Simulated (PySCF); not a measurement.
## Computed vibrations of [Pb(mal)]+

[Pb(mal)]+ (singlet). PySCF 2.14.0, RKS PBE0, Pb def2-SVP with ECP60, O def2-SVP, C def2-SVP, H def2-SVP; non-relativistic Hamiltonian with scalar-relativistic core potentials where named; density fitting; no spin-orbit coupling. Central differences of gradients.

```xyz
9

Pb    0.0000    0.0000   -0.6382
O     1.4475    0.0000    1.0251
O    -1.4475    0.0000    1.0251
C     1.2373    0.0000    2.2853
C    -1.2373    0.0000    2.2853
C     0.0000    0.0000    2.9320
H     2.1499    0.0000    2.9052
H    -2.1499    0.0000    2.9052
H     0.0000    0.0000    4.0229
```

Run from Python with OMP_NUM_THREADS=2. Where DIIS fails, smearing, a level shift and second-order steps follow.
It took 87 s on 2 threads of Intel(R) Xeon(R) 6975P-C (Granite Rapids), with other jobs on the host.

Q: What are the harmonic wavenumbers and infrared intensities?

A: Modes are labelled in C2v; negative numbers are unstable modes, those under 60 cm⁻¹ near the noise; a finer grid moves soft modes by up to 10 cm⁻¹.
```tsv
cm⁻¹	km/mol	symmetry
155	12.3	b1
216	8.0	a1
264	0.0	a2
338	3.8	b2
432	42.0	b1
435	45.5	a1
510	26.6	b2
836	14.3	b1
914	6.1	a1
1031	3.2	b1
1033	19.8	a1
1058	0.0	a2
1160	0.0	b2
1351	124.5	b2
1400	112.3	a1
1465	37.8	b2
1577	293.7	b2
1677	365.6	a1
3136	7.4	a1
3138	1.9	b2
3252	10.6	a1
```

Q: Is this a minimum?

A: Yes. Ideal gas at 298.15 K and 1 bar: S = 335.7 J/(mol K), Cp = 91.0 J/(mol K), H − H(0 K) = 17.9 kJ/mol (rigid rotor, harmonic modes, spin degeneracy alone).
